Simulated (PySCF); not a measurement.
**Finite-field polarisability of Ne²⁺ (neon, charge +2)**

[He] 2s2 2p4, high-spin 3P determinant. Calculation: PySCF 2.14, in dyall-acv3z; the non-relativistic Hamiltonian (point nucleus). Frozen: 1s2. Energy changes in a uniform field (μhartree):

```tsv
axis	F (au)	HF	MP2	CCSD	CCSD(T)
x	0.015	-101.710	-101.941	-101.822	-101.917
x	0.03	-406.848	-407.779	-407.303	-407.682
y	0.017	-98.383	-100.977	-101.366	-101.560
y	0.034	-393.595	-403.975	-405.531	-406.308
```

By symmetry the remaining axis equals x.

(1) Derive α along x at CCSD(T) from the two fields.

(2) And the mean polarisability at each level?

## Answers

(1) With ΔE = −αF²/2 − γF⁴/24, α = −(16 ΔE(F) − ΔE(2F))/(6F²) = 0.9059 bohr³.

(2) The components xx, yy, zz at CCSD(T) are 0.9059, 0.7028, 0.9059, the third axis being equal by symmetry to one of the two computed. Means: HF 0.8297, MP2 0.8370, CCSD 0.8372, CCSD(T) 0.8382 bohr³.
